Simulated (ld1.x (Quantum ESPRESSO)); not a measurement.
**Pseudopotential generation for krypton (Kr): PAW, PW91, scalar-relativistic.**

Input for ld1.x (Quantum ESPRESSO) 7.5:

```
&input
   title='Kr', zed=36., rel=1, dft='PW91', iswitch=3,
   config='[Ar] 3d10 4s2 4p6',
   nld=3, rlderiv=1.75, eminld=-8.0, emaxld=5.0, deld=0.04
 /
 &inputp
   pseudotype=3, lpaw=.true., tm=.true., lloc=-1, rcloc=1.50,
   nlcc=.true., new_core_ps=.true., rcore=0.50,
   which_augfun='BESSEL', rmatch_augfun=0.45,
   file_pseudopw='Kr.UPF', file_wfcaegen='ae.wfc', file_wfcncgen='nc.wfc', file_beta='beta', file_chi='chi', file_wfcusgen='us.wfc'
 /
6
4S  1  0   2.00   0.00  1.10  1.30  0.0
4S  1  0   0.00  -0.65  1.10  1.30  0.0
4P  2  1   6.00   0.00  1.20  1.60  0.0
4P  2  1   0.00   0.10  1.20  1.60  0.0
3D  3  2  10.00   0.00  0.55  0.70  0.0
3D  3  2   0.00  -5.55  0.55  0.70  0.0
 &test
   configts(1)='3d10 4s2 4p6'
 /
```

Command:

```bash
ld1.x < Kr.in > Kr.out
```

Resulting log (shortened: banner, matrices, multipoles, cross overlaps and the repeated all-electron block are left out):

```
[... start of the log left out ...]
     s(2S/2S) =  1.000000  <r> =   0.1835  <r2> =    0.0397  r(max) =   0.1540
     s(2P/2P) =  1.000000  <r> =   0.1601  <r2> =    0.0314  r(max) =   0.1229
     s(3S/3S) =  1.000000  <r> =   0.5304  <r2> =    0.3234  r(max) =   0.4684
     s(3P/3P) =  1.000000  <r> =   0.5406  <r2> =    0.3420  r(max) =   0.4625
     s(3D/3D) =  1.000000  <r> =   0.5558  <r2> =    0.3809  r(max) =   0.4133
     s(4S/4S) =  1.000000  <r> =   1.5706  <r2> =    2.8295  r(max) =   1.3384
     s(4P/4P) =  1.000000  <r> =   1.9449  <r2> =    4.4621  r(max) =   1.5550

     ------------------------ End of All-electron run ------------------------

     --------------------- Generating PAW atomic setup --------------------

      Generating local potential from pseudized AE potential:
      Matching radius rcloc =   1.5000

      Local pseudo, rcloc= 1.517 Estimated cut-off energy=    10.84 Ry

      Computing core charge for nlcc:

       r > 0.50 : true rho core
      Core charge pseudized with two Bessel functions
      Integrated core pseudo-charge :   9.64
      Wfc-us  4S rcutus= 1.305  Estimated cut-off energy=    25.79 Ry
      Wfc-us  4S rcutus= 1.305  Estimated cut-off energy=    27.24 Ry
      Wfc-us  4P rcutus= 1.594  Estimated cut-off energy=    29.60 Ry
      Wfc-us  4P rcutus= 1.594  Estimated cut-off energy=    30.98 Ry
      Wfc-us  3D rcutus= 0.699  Estimated cut-off energy=   237.48 Ry
      Wfc-us  3D rcutus= 0.699  Estimated cut-off energy=   239.62 Ry
      l=   2 integral=    0.000006225 r(ikk)     1.614428560

 %%%%%%%%%%%%%%%%%%%%%%%%%%%%%%%%%%%%%%%%%%%%%%%%%%%%%%%%%%%%%%%%%%%%%%%%%%%%%%
     Error in routine compute_chi (1):
     chi too large beyond r_c
 %%%%%%%%%%%%%%%%%%%%%%%%%%%%%%%%%%%%%%%%%%%%%%%%%%%%%%%%%%%%%%%%%%%%%%%%%%%%%%

     stopping ...
```

The run stopped because the function χ = (ε − T − V_loc)φ does not vanish beyond the cutoff radius.

The run took about 0.09 s on one core of a shared server CPU.
